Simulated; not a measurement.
Gas-phase electronic energies from the program, PBE0-D4/def2-TZVP geometries. CCSD(T)/CBS adds triple-zeta CCSD(T) − MP2 to the extrapolated MP2 energy (def2 sets, frozen cores). DFT in def2-TZVPP. One conformer a species, not always the lowest.

`CC[CH2][AlH][F]` + `CCCCNC` → `C[NH][AlH][F]` + `CCCCCCC`  (formal exchange of groups at the Al–C bond)

`CC[CH2][AlH][F]`:

```xyz
13

C     1.723   -0.273    0.857
C     0.214   -0.241    0.674
C    -0.215    0.253   -0.707
Al   -2.138    0.318   -1.007
F    -2.691    0.846   -2.475
H     2.191   -0.931    0.120
H     2.152    0.724    0.725
H     2.003   -0.630    1.851
H    -0.190   -1.244    0.854
H    -0.229    0.392    1.452
H     0.232   -0.376   -1.490
H     0.195    1.255   -0.895
H    -3.248   -0.094    0.041
```

`CCCCNC`:

Z-matrix (Å, degrees):
```
C
C 1 1.519
H 1 1.092 2 111.4
H 1 1.095 2 111.3 3 -120.4
H 1 1.092 2 111.1 3 119.6
C 2 1.524 1 113.8 3 65.3
H 2 1.095 1 109.5 3 -173.2
H 2 1.094 1 109.2 3 -56.8
C 6 1.519 2 114.7 1 -60.3
H 6 1.097 2 109.2 1 177.3
H 6 1.096 2 109.7 1 61.6
N 9 1.447 6 111.8 2 -57.6
H 9 1.096 6 109.9 2 61.9
H 9 1.105 6 109.0 2 177.6
C 12 1.444 9 113.1 6 -178.6
H 12 1.013 9 109.4 6 -55.7
H 15 1.092 12 110.0 9 176.7
H 15 1.104 12 114.0 9 54.8
H 15 1.094 12 109.5 9 -65.4
```

`C[NH][AlH][F]`:

Z-matrix (Å, degrees):
```
C
N 1 1.448
H 1 1.096 2 112.3
H 1 1.093 2 110.0 3 119.1
H 1 1.096 2 112.3 3 -121.7
Al 2 1.758 1 127.2 3 -119.0
H 2 1.009 1 112.3 3 61.0
F 6 1.652 2 117.9 1 -180.0
H 6 1.571 2 122.1 1 0.0
```

`CCCCCCC`:

```xyz
23

C     0.986   -2.183   -2.278
C    -0.140   -2.425   -1.285
C    -0.050   -1.573   -0.025
C    -0.201   -0.079   -0.263
C    -0.178    0.734    1.020
C    -0.331    2.229    0.794
C    -0.307    3.031    2.084
H     0.975   -1.162   -2.665
H     0.909   -2.857   -3.134
H     1.962   -2.350   -1.812
H    -1.104   -2.243   -1.773
H    -0.141   -3.482   -0.997
H    -0.825   -1.897    0.680
H     0.909   -1.765    0.473
H     0.596    0.278   -0.925
H    -1.143    0.108   -0.794
H     0.762    0.543    1.554
H    -0.977    0.385    1.687
H    -1.269    2.418    0.260
H     0.469    2.576    0.130
H     0.635    2.886    2.620
H    -1.116    2.725    2.753
H    -0.420    4.101    1.895
```

Question: Is it downhill or uphill in electronic energy at CCSD(T)/CBS, and by how much? (Estimate.)

Answer: Computed: Downhill: ΔE = -127.5 kJ/mol.

Question: What do these levels give: r2SCAN-D4, HF/def2-TZVPP, CCSD(T)/def2-TZVPP, MP2/def2-QZVPP, MP2/CBS(def2), CCSD/CBS(def2)? (Best estimate.)

Answer: the program gave: r2SCAN-D4 -123.8, HF/def2-TZVPP -131.7, CCSD(T)/def2-TZVPP -126.3, MP2/def2-QZVPP -130.4, MP2/CBS(def2) -130.5, CCSD/CBS(def2) -129.0 kJ/mol.

Largest T1 diagnostic among the species: 0.012.

From PBE to PBE0 (25 % exact exchange), in def2-TZVPP and without D4, ΔE moves by −3.5 kJ/mol.

Wall times of runs on species here (9 to 23 atoms): PBE0-D4/def2-TZVPP single point (4 runs), 1.6 to 3.2 s each on 2 to 4 threads, plus one NVIDIA H100 GPU for 2 of the runs; r2SCAN-D4/def2-TZVPP single point (4 runs), 2.2 to 6 s each on 2 to 4 threads, plus one NVIDIA H100 GPU for 2 of the runs; MP2/def2-QZVPP single point (4 runs), 4.1 to 28 s each on 2 to 4 threads, plus one NVIDIA H100 GPU for 2 of the runs; PBE0-D4/def2-TZVP relaxation (4 runs), 10 s to 2.1 min each on 2 to 4 threads, plus one NVIDIA H100 GPU for 2 of the runs; CCSD(T)/def2-TZVPP single point (4 runs), 8 s to 3.6 min each on 2 to 4 threads, plus one NVIDIA H100 GPU for 2 of the runs; PBE0-D4/def2-TZVP vibrational analysis, 2.2 min on 2 threads. They ran on AMD EPYC 7R13 or Arm Neoverse V1 (where recorded). Some hosts and some GPUs were shared with other jobs. The program was a development build.
